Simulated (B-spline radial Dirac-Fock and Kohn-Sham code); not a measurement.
# Electron momentum distribution of Bh: Compton profiles

System: neutral bohrium, 1s2 2s2 2p6 3s2 3p6 3d10 4s2 4p6 4d10 4f14 5s2 5p6 5d10 5f14 6s2 6p6 6d7 (an excited configuration).

Input file task.json (cfg lists n, l and occupation; rrms is the nuclear radius in fm):

```json
{"items": [{
  "Z": 107,
  "q": 0,
  "cfg": [[1, 0, 2], [2, 0, 2], [2, 1, 6], [3, 0, 2], [3, 1, 6], [3, 2, 10], [4, 0, 2], [4, 1, 6], [4, 2, 10], [4, 3, 14], [5, 0, 2], [5, 1, 6], [5, 2, 10], [5, 3, 14], [6, 0, 2], [6, 1, 6], [6, 2, 7]],
  "A": 270,
  "rrms": 5.9733,
  "do": ["scatter"],
  "s": [0.0, 0.05, 0.1, 0.15, 0.2, 0.25, 0.3, 0.35, 0.4, 0.45, 0.5, 0.6, 0.7, 0.8, 0.9, 1.0, 1.1, 1.2, 1.4, 1.6, 1.8, 2.0, 2.5, 3.0, 3.5, 4.0, 5.0, 6.0],
  "pz": [0, 0.1, 0.2, 0.3, 0.4, 0.5, 0.6, 0.8, 1.0, 1.2, 1.4, 1.6, 1.8, 2.0, 2.5, 3.0, 4.0, 5.0, 7.0, 10.0, 15.0, 20.0, 30.0, 40.0, 60.0, 100.0],
  "hv_scatter": [1000, 2000, 20000, 30000, 50000, 100000, 200000, 500000]
}]}
```

Run with: `python xray_run.py task.json out`

Level of theory: the impulse approximation on Dirac-Fock orbitals of the configuration average with a finite nucleus; a B-spline atomic structure program. pz is in atomic units of momentum; subshell profiles are per electron, for a selection of subshells; open shells are spread over both j values by their weights.

```tsv
pz	J total	J 1s1/2	J 2p3/2	J 5s1/2	J 6d5/2
0.8	9.946	0.00570	0.0128	0.154	0.300
1	9.090	0.00570	0.0128	0.145	0.224
1.2	8.259	0.00570	0.0128	0.135	0.159
1.4	7.524	0.00570	0.0128	0.123	0.108
1.6	6.912	0.00570	0.0128	0.112	0.0716
1.8	6.421	0.00570	0.0128	0.0999	0.0461
2	6.032	0.00570	0.0128	0.0883	0.0291
2.5	5.343	0.00570	0.0128	0.0624	0.00935
3	4.813	0.00570	0.0128	0.0428	0.00467
4	3.778	0.00569	0.0128	0.0235	0.00407
5	2.886	0.00568	0.0128	0.0204	0.00289
7	1.915	0.00566	0.0127	0.0169	0.000656
10	1.291	0.00561	0.0126	0.00485	0.000334
15	0.6851	0.00549	0.0121	0.00269	0.000110
20	0.3994	0.00533	0.0111	0.00109	2.98e-05
30	0.1663	0.00491	0.00809	0.000271	2.20e-05
40	0.08268	0.00440	0.00508	0.000185	8.61e-06
60	0.02810	0.00333	0.00163	2.11e-05	< 1e-6
100	0.007234	0.00169	0.000174	7.65e-06	< 1e-6
```

**Question.** What is the peak value J(0), and which subshell contributes most to it?

**Answer.** J(0) = 11.39. The 6d5/2 subshell gives the largest part, 16 %.

Mean momentum ⟨p⟩ by subshell (a.u.): 1s1/2 155, 2s1/2 54.8, 2p1/2 70.1, 2p3/2 49.5, 3s1/2 26.1, 3p1/2 30.9, 3p3/2 24.8, 3d3/2 29.8, 3d5/2 28.3, 4s1/2 14.0, 4p1/2 15.8, 4p3/2 13.4, 4d3/2 15.2, 4d5/2 14.5, 4f5/2 16.2, 4f7/2 15.9, 5s1/2 7.44, 5p1/2 8.06, 5p3/2 6.87, 5d3/2 7.18, 5d5/2 6.86, 5f5/2 6.26, 5f7/2 6.10, 6s1/2 3.28, 6p1/2 3.36, 6p3/2 2.62, 6d3/2 1.91, 6d5/2 1.70.

Values without a named source are computed, but for edge energies of neutral atoms, which are taken from tables.
